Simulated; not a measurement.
All-electron atom: the osmium ion Os+ in [Xe] 4f14 5d6 6s1.

Method: scalar-relativistic Kohn-Sham, r2SCAN, spin-polarised, spherical densities, finite nucleus; open shells are filled with parallel spins first (spin-orbit coupling, left out, can overturn this in heavy ions); meta-GGA in the generalised Kohn-Sham scheme; Fermi nuclear charge, rms radius 5.4126 fm; computed with a radial shooting solver on a logarithmic mesh with Libxc functionals.

Energy parts (Ry):
total: -34504.8655
kinetic: 38231.1577
electron-nucleus: -85462.8563
Hartree: 13404.1883
exchange-correlation: -677.3551

Orbitals (lengths in bohr, moments of r in powers of bohr):
orbital  occ.  eigenvalue (Ry)      <r>
1s down     1        -5435.232  0.01774
1s up       1        -5435.232  0.01774
2s up       1        -949.0710  0.07489
2s down     1        -949.0460  0.07489
2p up       3        -826.3763  0.06728
2p down     3        -826.3569  0.06728
3s up       1        -222.0596   0.1937
3s down     1        -222.0567   0.1937
3p up       3        -185.8669   0.1944
3p down     3        -185.8621   0.1944
3d up       5        -145.3395   0.1763
3d down     5        -145.3249   0.1763
4s up       1        -47.76221   0.4318
4s down     1        -47.74103   0.4319
4p up       3        -35.83787   0.4591
4p down     3        -35.81914   0.4592
4d up       5        -20.95306   0.4890
4d down     5        -20.93041   0.4889
5s up       1         -7.52064    1.014
5s down     1         -7.36119    1.005
5p up       3         -4.51220    1.178
4f up       7         -4.45121   0.5580
4f down     7         -4.41312   0.5547
5p down     3         -4.29902    1.162
5d up       5         -1.15048    1.738
6s up       1         -1.05704    2.693
5d down     1         -0.86334    1.758
6s down     0         -0.78638    2.924
6p up       0         -0.53861    3.502
6p down     0         -0.39861    4.065

The highest occupied level is 5d down at -11.746 eV. Summed over all electrons, <r^2> = 52.05 bohr^2, which gives a Langevin (diamagnetic) susceptibility term of -41.2 x 10^-6 cm^3/mol.

Cost: the calculation behind this took 0.36 s of wall time on one thread (processor not recorded).
